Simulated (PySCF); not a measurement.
# Assignment exercise: C6H8O

Numbering as in the mapped SMILES `[CH2:1]=[C:2]1[CH:3]=[C:4]1[O:5][CH2:6][CH3:7]` (H(Xn): hydrogen on atom n). Ha(C1) is cis to C3; Hb(C1) is trans to C3.

[PySCF: GIAO PBE0/pcSseg-1 shieldings; geometry from GFN2-xTB; no relativistic terms; rapidly exchanging positions averaged; a single conformation; in vacuum]

Chemical shifts δ = σref − σ; TMS for $^{13}$C (186.93 ppm), $^{1}$H (31.72 ppm), all at this level.

(1) Assign these signals to the numbered atoms. $^{13}$C{$^{1}$H} NMR (computed): δ 158.9 (C), 126.5 (C), 97.0 (CH), 73.5 (CH2), 58.3 (CH2), 17.5 (CH3).

(2) Assign these signals to the numbered atoms. $^{1}$H NMR (300 MHz, computed): δ 5.80 (s, 1H), 4.52 (q, 2H), 3.71 (m, 1H), 3.55 (m, 1H), 1.45 (t, 3H).

## Answers

(1) 
| δ (ppm) | atoms | environment | reason |
| --- | --- | --- | --- |
| 158.9 | C4 | alkene carbon bearing oxygen | an sp2 carbon further deshielded by the attached heteroatom |
| 126.5 | C2 | fully substituted alkene carbon | the olefinic region |
| 97.0 | C3 | β carbon of an enol-ether or enamine type C=C | the O or N lone pair pushes π density onto this β carbon and shields it |
| 73.5 | C6 | sp3 CH2 bonded to O | pulled downfield by the heteroatom |
| 58.3 | C1 | terminal =CH2 carbon | – |
| 17.5 | C7 | methyl carbon | saturated and bonded to C and H only |

(2) 
5.80 → H(C3), hydrogen on a β carbon of an enol-ether or enamine type C=C: a vinylic proton, deshielded by the sp2 carbon and the C=C anisotropy
4.52 → H(C6), hydrogen on an sp3 CH2 bonded to O: its carbon carries O, which withdraws density
3.71 → Hb(C1), hydrogen on a terminal =CH2 carbon
3.55 → Ha(C1), hydrogen on a terminal =CH2 carbon
1.45 → H(C7), hydrogen on a methyl carbon

Shifts are as computed. Against solution values, carbons near 30 ppm lie about +3 ppm off and those near 130 ppm about +5 ppm. Of 1211 compounds with measured shifts, 218 miss one by over three times the rms of a fit or turn the order of signals round; such compounds aren't used in these exercises. No couplings were computed; multiplicities are counted from neighbouring protons, with m where these are inequivalent, close in shift, in a saturated or five-membered ring or joined by F or P, and br s for small geminal =CH2 splittings.

Timing: the PBE0/pcSseg-1 NMR shielding run behind this (15 atoms in its input) took 21 s of wall time on one thread of Arm Neoverse V2, with a peak memory of 0.72 GiB. The host was shared, so the time is rough.
